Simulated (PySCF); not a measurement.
H$_{3}$BeFGe, singlet, geometry from GFN2-xTB (such geometries of metal compounds can be far from the true shape). Base run: PySCF with CASSCF(6,4)/6-31G*.

PySCF was given this input:
```python
from pyscf import gto, scf, mcscf
import numpy

mol = gto.Mole()
mol.atom = '''
    Be   -0.34748178    0.97056370   -0.87185595
    F    -0.64988872    1.96455296   -1.76282013
    Ge    0.19013974   -0.57177422    0.51309672
    H     1.04823141   -1.69910697    0.02173284
    H     0.98657756   -0.19092631    1.72523557
    H    -0.88035517   -1.37642320    1.18674160
'''
mol.basis = '6-31g*'
mol.verbose = 4
mol.build()

mf = scf.RHF(mol)
mf.kernel()
mc = mcscf.CASSCF(mf, 4, 6)
mc.fix_spin_(ss=0.0)
mc.kernel()
occ = numpy.linalg.eigvalsh(mc.fcisolver.make_rdm1(mc.ci, mc.ncas, mc.nelecas))[::-1]
ss = mc.fcisolver.spin_square(mc.ci, mc.ncas, mc.nelecas)[0]
print('natural occupations', occ.round(4), ' <S^2>', round(ss, 4))
```

The base run was repeated with changes; each row names its change, and settings that it needs were set with it.

| change | ΔE vs base (mEh) | natural occupations | <S^2> of the state | core-seconds (rough) |
|---|---|---|---|---|
| base | 0.000 | 2.00 2.00 1.98 0.02 | 0.00 | 9 |
| start = MP2 natural orbitals | -0.670 | 2.00 2.00 1.99 0.01 | 0.00 | 20 |
| active space = 8 electrons, 6 orbitals | -14.881 | 2.00 2.00 1.98 1.97 0.02 0.02 | 0.00 | 10 |
| orbitals = fixed (CASCI) | 12.378 | 2.00 2.00 1.99 0.01 | 0.00 | 1 |
| correction = SC-NEVPT2 | [?] | 2.00 2.00 1.98 0.02 | 0.00 | 9 |
| active space = 8 electrons, 7 orbitals | -30.024 | 2.00 1.98 1.97 1.97 0.02 0.02 0.02 | 0.00 | 30 |
| solver = newton | 0.000 | 2.00 2.00 1.98 0.02 | 0.00 | 5 |
| fix_spin_ = off | 0.000 | 2.00 2.00 1.98 0.02 | 0.00 | 8 |
| active space = 4 electrons, 3 orbitals | [?] | [?] | 0.00 | 4 |
| orbitals = fixed (CASCI); correction = SC-NEVPT2 | -476.7 | 2.00 2.00 1.99 0.01 | 0.00 | 1 |
| active space = 2 electrons, 4 orbitals | [?] | [?] | 0.00 | 4 |

**Question.** Fill in the missing entries.

**Answer.** 
- correction = SC-NEVPT2, ΔE vs base (mEh): -475.5
- active space = 4 electrons, 3 orbitals, ΔE vs base (mEh): 6.825
- active space = 4 electrons, 3 orbitals, natural occupations: 2.00 1.98 0.02
- active space = 2 electrons, 4 orbitals, ΔE vs base (mEh): -5.852
- active space = 2 electrons, 4 orbitals, natural occupations: 1.96 0.02 0.01 0.01

Active orbitals are taken around the Fermi level unless the row says otherwise; CASSCF can end in different local minima, and two programs can end on different orbitals. State-averaged rows give the lowest state.
